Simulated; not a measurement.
Results of a calculation; reference values are marked as such.
Kinetic energies: the exact non-interacting value of the Kohn-Sham orbitals and orbital-free approximations, as 100 (|E| - |E exact|)/|E exact|, negative where the magnitude is too small. Species: Rh42+ [He] 2s1; Bh [Rn] 5f14 6d5 7s2. Level of theory: non-relativistic Kohn-Sham, exchange-only B88, spin-polarised, spherical densities, point nucleus (a radial shooting solver on a logarithmic mesh with Libxc functionals). Every spin shell is full or empty, so the densities are truly spherical. Functionals are evaluated on that one density, not self-consistently.

functional	Rh42+	Bh
exact (hartree)	2232.32	36734.5
Thomas-Fermi	-9.96	-4.19
von Weizsacker	-7.62	-67.91
TF + vW/9	+0.30	-0.62
TF + vW/5	+8.51	+2.23
Thakkar	+0.28	-0.85
Pearson	-4.12	-0.75
LKT	+54.36	+14.28
PG1	+47.20	+11.10
Ernzerhof	+3.12	-0.45

Timing: of two timed runs behind this, the shorter took 0.04 s of wall time and the longer 0.24 s, on one thread (processor not recorded).
